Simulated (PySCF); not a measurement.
Geometry (Å), X unknown:
```csv
atom,x,y,z
X1,0.04,0.00,-2.20
N2,0.04,0.00,-0.17
C3,0.02,-0.01,0.98
C4,0.00,-0.01,2.43
H5,-0.93,0.46,2.78
H6,0.86,0.55,2.81
H7,0.05,-1.05,2.80
C8,0.03,0.00,-4.15
N9,0.02,0.00,-5.31
```

Total charge 0, multiplicity 1, PBE0-D3(BJ)/def2-SVP geometry.

GIAO shieldings of the other atoms, PBE0, x2c-TZVPall-2c with free s on X and pcSseg-1 elsewhere, two-component X2C with screened spin–orbit coupling, gas phase (PySCF).

```tsv
atoms	spin-free (ppm)	with spin–orbit (ppm)
N2	39.4	23.0
N9	-80.3	-81.2
C3	68.0	65.5
C4	182.9	183.0
C8	54.1	57.0
H5/H6/H7	29.04	29.24
```

The difference holds spin–orbit coupling.

What is X, and roughly what is its own shielding with spin–orbit coupling?

Answers

X is gold (Au); σ = 12077 ppm at X1. The compound is Au(NCMe)(CN) (SMILES CC#[N]->[Au][C]#N).

Run times: of two timed runs behind this (inputs of 9 atoms), the shorter took 60 s of wall time and the longer 4.8 min, on one thread of Arm Neoverse V2. The hosts were shared, so the times are rough.
